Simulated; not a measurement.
Species: Kr V. Configuration: [Ar] 3d10 4s2 4p2. Method: Dirac Kohn-Sham, BLYP, spin-unpolarised, spherical densities, finite nucleus; open shells fill j = l - 1/2 first; Fermi nuclear charge, rms radius 4.1884 fm; computed with a radial shooting solver on a logarithmic mesh with Libxc functionals.

Radial electron density D(r) = 4 pi r^2 rho(r):

| r (bohr) | D(r) (e/bohr) |
|---|---|
| 0.003129 | 3.776 |
| 0.004107 | 5.948 |
| 0.00539 | 9.166 |
| 0.007075 | 13.72 |
| 0.009287 | 19.79 |
| 0.01209 | 26.95 |
| 0.01587 | 34.81 |
| 0.02083 | 41.51 |
| 0.02735 | 44.90 |
| 0.0359 | 43.67 |
| 0.04712 | 39.38 |
| 0.06135 | 37.05 |
| 0.08053 | 41.29 |
| 0.1057 | 50.12 |
| 0.1387 | 53.11 |
| 0.1821 | 43.66 |
| 0.2371 | 31.90 |
| 0.3113 | 31.16 |
| 0.4086 | 36.80 |
| 0.5363 | 32.37 |
| 0.7039 | 18.62 |
| 0.9166 | 8.526 |
| 1.203 | 4.880 |
| 1.579 | 3.219 |
| 2.073 | 1.366 |
| 2.721 | 0.2901 |
| 3.543 | 0.02829 |
| 4.65 | 0.0008459 |

D(r) has 3 maxima, at r = 0.0292, 0.130, 0.432 bohr, and minima at 0.0604, 0.274 bohr, inside which lie 2.08, 11.04 electrons.

Cost: the run behind this took 0.09 s (wall time) on one thread (processor not recorded).
